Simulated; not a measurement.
`[F][In]([Cl])[O][SiH3]`. Charge 0, multiplicity 1. In takes the def2 core potential.

Z-matrix (Å, degrees):
```
Si
O 1 1.641
H 1 1.485 2 107.8
H 1 1.489 2 111.0 3 -119.7
H 1 1.488 2 111.0 3 119.7
In 2 1.947 1 136.1 3 177.5
Cl 6 2.279 2 124.0 1 -179.0
F 6 1.932 2 116.1 1 1.1
```

Q: List the harmonic frequencies (cm⁻¹, unscaled) at PBE0-D4/def2-TZVP. (An estimate is asked.)

A: the program gave: 40, 48, 51, 102, 129, 148, 382, 473, 607, 722, 724, 952, 956, 978, 995, 2210, 2212, 2232.

Q: Is this a minimum?

A: Yes, all 18 modes are real.

Q: Give the ideal-gas thermochemistry at 298.15 K and 1 bar (rigid rotor, harmonic oscillator; point group Cs, symmetry number 1).

A: Zero-point energy 83.5 kJ/mol; H(298) − E = 108.4 kJ/mol; entropy 411.4 J/(mol·K), of which translation 175.9, rotation 121.8, vibration 113.7; G(298) − E = -14.3 kJ/mol. Modes under 100 cm⁻¹ are hindered rotations or soft bends, so the harmonic entropy is rough.

Wall-clock times of runs on this molecule (8 atoms): PBE0-D4/def2-TZVP relaxation, 54 s; PBE0-D4/def2-TZVP vibrational analysis, 2.3 min. They ran on 4 threads (processor not recorded). The program was a development build.
